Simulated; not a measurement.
Mulliken charges of C3H3FZn (`F[C]1=C[CH2][Zn]1`) from r2SCAN/def2-TZVPP (PBE0-D4/def2-TZVP geometry).

```json
{"atom": "F1", "x (Å)": "0.805", "y (Å)": "1.886", "z (Å)": "1.554", "charge (e)": "-0.186"}
{"atom": "C2", "x (Å)": "0.313", "y (Å)": "1.217", "z (Å)": "0.515", "charge (e)": "-0.048"}
{"atom": "C3", "x (Å)": "0.217", "y (Å)": "-0.125", "z (Å)": "0.480", "charge (e)": "0.042"}
{"atom": "C4", "x (Å)": "-0.357", "y (Å)": "-0.775", "z (Å)": "-0.749", "charge (e)": "-0.263"}
{"atom": "Zn5", "x (Å)": "-0.479", "y (Å)": "1.178", "z (Å)": "-1.298", "charge (e)": "0.254"}
{"atom": "H6", "x (Å)": "0.549", "y (Å)": "-0.730", "z (Å)": "1.327", "charge (e)": "0.073"}
{"atom": "H7", "x (Å)": "0.342", "y (Å)": "-1.403", "z (Å)": "-1.299", "charge (e)": "0.064"}
{"atom": "H8", "x (Å)": "-1.296", "y (Å)": "-1.304", "z (Å)": "-0.586", "charge (e)": "0.064"}
```

Problem. By hand: the dipole of these point charges (1 e Å = 4.8032 D).

Solution. Σ q r = (-0.204, -0.138, -0.450) e Å, of length 0.513 e Å = 2.46 D.

Problem. How does the dipole of the full density compare? (Estimate.)

Solution. The calculation gave: (-0.189, -0.017, -0.431) e Å, 2.26 D; the point charges give 1.09 times that, at 14° from its direction.

Point charges leave out the atoms' own dipoles, such as those of lone pairs, and Mulliken's split depends on the basis, so the close match here is no proof of good charges.

Wall-clock times of runs on this molecule (8 atoms): PBE0-D4/def2-TZVPP single point, 1.6 s; PBE0-D4/def2-TZVP relaxation, 12 s; PBE0-D4/def2-TZVP vibrational analysis, 61 s. They ran on 4 threads of Intel Xeon 6975P-C. The hosts were shared with other jobs. The program was a development build.
